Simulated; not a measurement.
One change: `C=[C]([AlH2])[SiH2]S` becomes `C=[C](N)[AlH2]`.

PBE0-D4/def2-TZVP geometries, multiplicity 1. Each molecule was computed in one conformer, which needn't be the lowest. `C=[C]([AlH2])[SiH2]S` holds a close contact that its SMILES doesn't draw: S···Al 2.57 Å.

```csv
property,`C=[C]([AlH2])[SiH2]S`
zero-point energy (PBE0-D4/def2-TZVP) / kJ/mol,192.1
HOMO energy (PBE0/def2-TZVPP) / eV,-7.24
HOMO–LUMO gap (ωB97M-V/def2-TZVPP) / eV,10.16
HOMO energy (B3LYP/def2-TZVPP) / eV,-7.05
size of the dipole moment (B3LYP/def2-TZVPP) / D,2.69
HOMO–LUMO gap (PBE0/def2-TZVPP) / eV,6.06
```

Task: Give the same properties after the change, and the shifts. (Estimate.)

Result: The calculation gave: 
```
                                        property  `C=[C](N)[AlH2]`  shift
  zero-point energy (PBE0-D4/def2-TZVP) / kJ/mol             189.1   -3.0
              HOMO energy (PBE0/def2-TZVPP) / eV             -6.11   1.13
         HOMO–LUMO gap (ωB97M-V/def2-TZVPP) / eV              8.45  -1.71
             HOMO energy (B3LYP/def2-TZVPP) / eV             -5.90   1.15
size of the dipole moment (B3LYP/def2-TZVPP) / D              1.61  -1.08
            HOMO–LUMO gap (PBE0/def2-TZVPP) / eV              4.63  -1.43
```

With PBE0 the HOMO rises by 1.13 eV and the LUMO falls by 0.30 eV, so the gap narrows by about 1.43 eV. PBE moves the HOMO by 1.04 eV and ωB97M-V by 1.09 eV. The zero-point energy changes by -3.0 kJ/mol with -6 modes. Dipoles are sizes alone; their direction can turn.

B3LYP here is the variant with VWN-RPA as its local correlation; programs differ in this.

Positive LUMOs are unbound, so they and the gaps depend on the basis.

Wall times of runs on species here (10 to 12 atoms): PBE0-D4/def2-TZVPP single point (2 runs), 3.4 to 3.6 s each; B97M-V/def2-TZVPP single point (2 runs), 7 to 12 s each; wB97M-V/def2-TZVPP single point (2 runs), 13 to 14 s each; PBE0-D4/def2-TZVP relaxation (2 runs), 26 to 33 s each; PBE0-D4/def2-TZVP vibrational analysis (2 runs), 2.6 to 3.7 min each. They ran on 2 to 4 threads of Arm Neoverse V1 or Arm Neoverse V2 (where recorded). Some hosts were shared with other jobs. The program was a development build.
